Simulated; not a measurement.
Gas-phase electronic energies from the program, PBE0-D4/def2-TZVP geometries. CBS: MP2 limit from def2 TZ/QZ plus the TZ coupled-cluster correction, frozen cores. Functionals use def2-TZVPP. For Br, Ge outer-core shells are correlated without core-valence functions, which leaves a few kJ/mol of doubt a bond. Scalar relativity is left out up to krypton. One conformer a species, not always the lowest.

Consider the germylene formation by 1,1-elimination: `[GeH3][CH2]CBr` → `CCBr` + `[GeH2]`.

```json
{"level": "r2SCAN-D4", "ΔE (kcal/mol)": "39.0"}
{"level": "PBE", "ΔE (kcal/mol)": "33.6"}
{"level": "PBE0", "ΔE (kcal/mol)": "35.8"}
{"level": "HF/def2-TZVPP", "ΔE (kcal/mol)": "27.9"}
{"level": "MP2/def2-TZVPP", "ΔE (kcal/mol)": "42.0"}
{"level": "SCS-MP2/def2-TZVPP", "ΔE (kcal/mol)": "38.0"}
{"level": "CCSD(T)/def2-TZVPP", "ΔE (kcal/mol)": "37.8"}
{"level": "MP2/CBS(def2)", "ΔE (kcal/mol)": "41.1"}
```

What does CCSD(T)/CBS give? (An estimate is asked.)

The calculation gave: +36.9 kcal/mol. The listed levels differ from it by 2.1, -3.3, -1.1, -9.0, 5.1, 1.1, 0.9, 4.2 kcal/mol.

Largest T1 diagnostic among the species: 0.012.

From PBE to PBE0 (25 % exact exchange), in def2-TZVPP and without D4, ΔE moves by +2.2 kcal/mol. In def2-TZVPP, CCSD(T) changes the Hartree–Fock value by +9.9 kcal/mol (the triples alone add +1.5 kcal/mol) and MP2 changes it by +14.1 kcal/mol.

CCSD(T)/CBS has its own doubt, a few kJ/mol and more with outer-core shells, so smaller differences from it don't rank the levels.

Wall times of runs on species here (3 to 11 atoms): PBE0-D4/def2-TZVPP single point (3 runs), 0.55 to 7 s each; PBE0-D4/def2-TZVP vibrational analysis (2 runs), 3 to 60 s each. They ran on 2 threads of AMD EPYC 7R13 (where recorded). Some hosts were shared with other jobs. The program was a development build.
